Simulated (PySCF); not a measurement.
Members of one series of related molecules.

All values: PBE0/pcSseg-1 (PySCF) at GFN2-xTB geometries, gas phase, one conformer each.

Problem. Rank by dipole moment, highest first.
A. `[CH:1]#[C:2][C@H:3]([C:4]#[N:5])[CH2:6][CH2:7][NH2:8]` with C2–C3–C6–C7 -172°, C3–C6–C7–N8 60°, C6–C7–N8–H 69° and -172°
B. `[CH:1]#[C:2][C@@H:3]([C:4]#[N:5])[CH2:6][CH2:7][NH:8][SiH3:9]` with C2–C3–C6–C7 179°, C3–C6–C7–N8 -58°, C6–C7–N8–Si9 -70°
C. `[CH:1]#[C:2][C@H:3]([C:4]#[N:5])[CH2:6][SiH2:7][NH:8][CH3:9]` with C2–C3–C6–Si7 64°, C3–C6–Si7–N8 82°, C6–Si7–N8–C9 175°
D. `[CH:1]#[C:2][CH2:3][C@@H:4]([C:5]#[N:6])[CH2:7][CH2:8][NH:9][CH3:10]` with C2–C3–C4–C5 175°, C3–C4–C7–C8 172°, C4–C7–C8–N9 -60°, C7–C8–N9–C10 174°
E. `[CH:1]#[C:2][C@@H:3]([C:4]#[N:5])[C@H:6]([CH3:7])[CH2:8][NH:9][CH3:10]` with C2–C3–C6–C7 -67°, C3–C6–C8–N9 -55°, C6–C8–N9–C10 -80°

Solution. A (4.73 D), E (4.49 D), D (4.20 D), B (3.11 D), C (2.57 D).

Problem. Rank by HOMO energy, lowest first.
A. `C#C[C@@H](C#N)CCN[SiH3]`
B. `C#C[Si@@H](C#N)CCNC`
C. `C#C[C@@H](C#N)C1CNC1`
D. `C#C[C@@H](C#N)C[SiH2]CNC`
E. `C([C@@H](C#C)CCN)#N`

Solution. E (-7.33 eV), A (-7.16 eV), C (-6.86 eV), B (-6.69 eV), D (-6.37 eV).

Problem. Rank by LUMO energy, highest first.
A. `C#C[C@@H](CC#N)CCNC`
B. `C#C[C@@H](C#N)C[SiH2]CNC`
C. `[C@H]([C@@H](CNC)C)(C#C)C#N`
D. `C#C[C@@H](C#N)C1CNC1`
E. `C#C[Si@@H](C#N)CCNC`

Solution. A (0.69 eV), C (0.43 eV), D (0.20 eV), B (0.02 eV), E (-0.75 eV).

All values together:

| SMILES | change | formula | μ (D) | HOMO (eV) | LUMO (eV) | lowest IAO charge (e) | highest IAO charge (e) | lowest Hirshfeld charge (e) | highest Hirshfeld charge (e) |
| --- | --- | --- | --- | --- | --- | --- | --- | --- | --- |
| C#C[C@@H](C#N)CCNC | parent | C7H10N2 | 4.62 | -6.89 | 0.40 | -0.416 (N) | +0.236 (H) | -0.224 (N) | +0.109 (H) |
| C#C[C@@H](C#N)[C@H](C)CNC | H on C replaced by CH3 | C8H12N2 | 4.49 | -6.93 | 0.43 | -0.427 (C) | +0.249 (H) | -0.223 (N) | +0.115 (H) |
| C#C[C@@H](CC#N)CCNC | CH2 inserted into a C-C bond | C8H12N2 | 4.35 | -6.87 | 0.69 | -0.419 (N) | +0.235 (H) | -0.230 (N) | +0.109 (H) |
| C#C[C@@H](C#N)CCCNC | CH2 inserted into a C-C bond | C8H12N2 | 4.25 | -6.84 | 0.52 | -0.406 (N) | +0.242 (H) | -0.230 (N) | +0.111 (H) |
| C#C[Si@@H](C#N)CCNC | C replaced by Si | C6H10N2Si | 4.63 | -6.69 | -0.75 | -0.536 (C) | +0.927 (Si) | -0.198 (N) | +0.432 (Si) |
| C#C[C@@H](C#N)CCN[SiH3] | C replaced by Si | C6H10N2Si | 3.11 | -7.16 | 0.11 | -0.676 (N) | +0.738 (Si) | -0.239 (N) | +0.346 (Si) |
| C#CC[C@@H](C#N)CCNC | CH2 inserted into a C-C bond | C8H12N2 | 4.20 | -6.73 | 0.60 | -0.415 (N) | +0.236 (H) | -0.233 (N) | +0.108 (H) |
| C#C[C@H](C#N)CCN | terminal C group replaced by H | C6H8N2 | 4.73 | -7.33 | 0.41 | -0.582 (N) | +0.253 (H) | -0.224 (N) | +0.117 (H) |
| C#C[C@@H](C#N)C1CNC1 | ring closed by a new C-C bond | C7H8N2 | 4.20 | -6.86 | 0.20 | -0.438 (N) | +0.243 (H) | -0.219 (N) | +0.113 (H) |
| C#C[C@@H](C#N)C[SiH2]CNC | SiH2 inserted into a C-C bond | C7H12N2Si | 2.46 | -6.37 | 0.02 | -0.525 (C) | +0.757 (Si) | -0.200 (N) | +0.339 (Si) |
| C#C[C@H](C#N)C[SiH2]NC | C replaced by Si | C6H10N2Si | 2.57 | -6.68 | 0.10 | -0.679 (N) | +0.890 (Si) | -0.249 (N) | +0.358 (Si) |

Conformers: `[CH:1]#[C:2][C@@H:3]([C:4]#[N:5])[CH2:6][CH2:7][NH:8][CH3:9]` with C2–C3–C6–C7 171°, C3–C6–C7–N8 -60°, C6–C7–N8–C9 173°; `[CH:1]#[C:2][C@@H:3]([C:4]#[N:5])[C@H:6]([CH3:7])[CH2:8][NH:9][CH3:10]` with C2–C3–C6–C7 -67°, C3–C6–C8–N9 -55°, C6–C8–N9–C10 -80°; `[CH:1]#[C:2][C@@H:3]([CH2:4][C:5]#[N:6])[CH2:7][CH2:8][NH:9][CH3:10]` with C2–C3–C4–C5 71°, C2–C3–C7–C8 -178°, C3–C7–C8–N9 -50°, C7–C8–N9–C10 180°; `[CH:1]#[C:2][C@@H:3]([C:4]#[N:5])[CH2:6][CH2:7][CH2:8][NH:9][CH3:10]` with C2–C3–C6–C7 175°, C3–C6–C7–C8 -66°, C6–C7–C8–N9 70°, C7–C8–N9–C10 180°; `[CH:1]#[C:2][Si@@H:3]([C:4]#[N:5])[CH2:6][CH2:7][NH:8][CH3:9]` with C2–Si3–C6–C7 59°, Si3–C6–C7–N8 173°, C6–C7–N8–C9 178°; `[CH:1]#[C:2][C@@H:3]([C:4]#[N:5])[CH2:6][CH2:7][NH:8][SiH3:9]` with C2–C3–C6–C7 179°, C3–C6–C7–N8 -58°, C6–C7–N8–Si9 -70°; `[CH:1]#[C:2][CH2:3][C@@H:4]([C:5]#[N:6])[CH2:7][CH2:8][NH:9][CH3:10]` with C2–C3–C4–C5 175°, C3–C4–C7–C8 172°, C4–C7–C8–N9 -60°, C7–C8–N9–C10 174°; `[CH:1]#[C:2][C@H:3]([C:4]#[N:5])[CH2:6][CH2:7][NH2:8]` with C2–C3–C6–C7 -172°, C3–C6–C7–N8 60°, C6–C7–N8–H 69° and -172°; `[CH:1]#[C:2][C@@H:3]([C:4]#[N:5])[CH:6]1[CH2:7][NH:8][CH2:9]1` with C2–C3–C6–C7 168°, C3–C6–C7–N8 -98°, C6–C7–N8–C9 -16°, C7–N8–C9–C6 16°, C3–C6–C9–N8 99°; `[CH:1]#[C:2][C@@H:3]([C:4]#[N:5])[CH2:6][SiH2:7][CH2:8][NH:9][CH3:10]` with C2–C3–C6–Si7 170°, C3–C6–Si7–C8 62°, C6–Si7–C8–N9 57°, Si7–C8–N9–C10 169°; `[CH:1]#[C:2][C@H:3]([C:4]#[N:5])[CH2:6][SiH2:7][NH:8][CH3:9]` with C2–C3–C6–Si7 64°, C3–C6–Si7–N8 82°, C6–Si7–N8–C9 175°.

Problem. Give the shifts from the parent, `C#C[C@@H](C#N)CCNC`.

Solution. 
| SMILES | change in μ (D) | change in HOMO (eV) | change in LUMO (eV) |
| --- | --- | --- | --- |
| C#C[C@@H](C#N)[C@H](C)CNC | -0.13 | -0.04 | +0.03 |
| C#C[C@@H](CC#N)CCNC | -0.27 | +0.02 | +0.29 |
| C#C[C@@H](C#N)CCCNC | -0.37 | +0.05 | +0.12 |
| C#C[Si@@H](C#N)CCNC | +0.01 | +0.20 | -1.15 |
| C#C[C@@H](C#N)CCN[SiH3] | -1.51 | -0.27 | -0.29 |
| C#CC[C@@H](C#N)CCNC | -0.42 | +0.16 | +0.20 |
| C#C[C@H](C#N)CCN | +0.11 | -0.44 | +0.01 |
| C#C[C@@H](C#N)C1CNC1 | -0.42 | +0.03 | -0.20 |
| C#C[C@@H](C#N)C[SiH2]CNC | -2.16 | +0.52 | -0.38 |
| C#C[C@H](C#N)C[SiH2]NC | -2.05 | +0.21 | -0.30 |

Cost: 11 timed runs behind this (PBE0/pcSseg-1 NMR shielding; inputs of 16 to 22 atoms) needed 31 to 72 s of wall time each (median 48 s), on one thread of Arm Neoverse V1 or Arm Neoverse V2. The hosts were shared with other jobs, which can slow a run.
